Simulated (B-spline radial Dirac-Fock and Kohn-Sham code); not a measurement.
The computed values come from a radial finite-basis atomic code: Dirac-Fock (average of configuration) total-energy differences with a finite nucleus, the Breit interaction including its frequency dependence, and self-energy and vacuum-polarisation corrections. Correlation energy is missing from these numbers.

**Question.** An atom or ion in its tabulated ground configuration has these computed binding energies (the last is its least bound level). Which is it?

```tsv
level	binding energy (eV)
2s	26045.6
2p1/2	25311.3
2p3/2	21867.6
3s	10092.1
3p1/2	9788.3
3p3/2	8892.3
3d	8426.4
```

**Answer.** Th⁷⁰⁺: Z = 90 with 20 electrons, [Ar] 3d2.

**Question.** An atom or ion in its tabulated ground configuration has these computed binding energies (the last is its least bound level). Which is it?

| level | binding energy (eV) |
| --- | --- |
| 1s | 107085.9 |
| 2p3/2 | 18576.2 |
| 3s | 7802.9 |
| 3p3/2 | 6744.9 |
| 3d5/2 | 6090.4 |
| 4s | 3753.2 |
| 4p | 3450.3 |

**Answer.** Ra⁵⁵⁺: Z = 88 with 33 electrons, [Ar] 3d10 4s2 4p3. The hydrogen-like estimate √(E/Ry) = 88.7 for the K level lies 0.7 above Z (screening lowers it, relativity raises it); the outermost level, at 3450.3 eV, fixes the charge.

**Question.** Identify the element and charge state from the binding energies below (tabulated ground configuration; the least bound level is included).

| level | binding energy (eV) |
| --- | --- |
| 2s | 12999.3 |
| 2p1/2 | 12463.1 |
| 3p1/2 | 4022.7 |
| 3d3/2 | 3375.2 |
| 3d5/2 | 3318.2 |
| 4s | 1956.2 |
| 4p | 1801.8 |

**Answer.** Hf³⁸⁺: Z = 72 with 34 electrons, [Ar] 3d10 4s2 4p4.
